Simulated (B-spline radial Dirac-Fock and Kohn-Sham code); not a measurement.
# Lr⁶⁹⁺: scattering cross sections and density moments

System: Lr⁶⁹⁺, 1s2 2s2 2p6 3s2 3p6 3d10 4s2 4p4.

Level of theory: configuration-average Dirac-Fock orbitals; an atomic code on a B-spline grid.

* Sum of ⟨r⟩: 4.065 bohr
* Sum of ⟨r²⟩: 0.7573 bohr²
* Sum of ⟨1/r⟩: 808.65 per bohr
* Langevin diamagnetic susceptibility: -0.600 × 10⁻⁶ cm³/mol
* Lamb shielding (α²/3)Σ⟨1/r⟩: 14350 ppm

Coherent scattering is the Thomson cross section weighted by f₀², without anomalous dispersion; incoherent scattering is Klein-Nishina weighted by S. The Lamb formula is the non-relativistic shielding expression. Electron correlation is left out. A dash stands where the photon energy is too low for the impulse approximation behind that column.

```
hν (keV)  coherent (b)  incoherent (b)  incoherent per electron (b)
       1         768.2               –                            –
       2         765.8               –                            –
      10         694.9               –                            –
      20         541.6               –                            –
      50         234.4           7.250                        0.213
     100         89.29           10.01                        0.295
     200         29.66           10.77                        0.317
     500         5.960           8.995                        0.265
```

Incoherent scattering overtakes coherent scattering between 200 and 500 keV.

Values without a named source are computed, but for edge energies of neutral atoms, which are taken from tables.
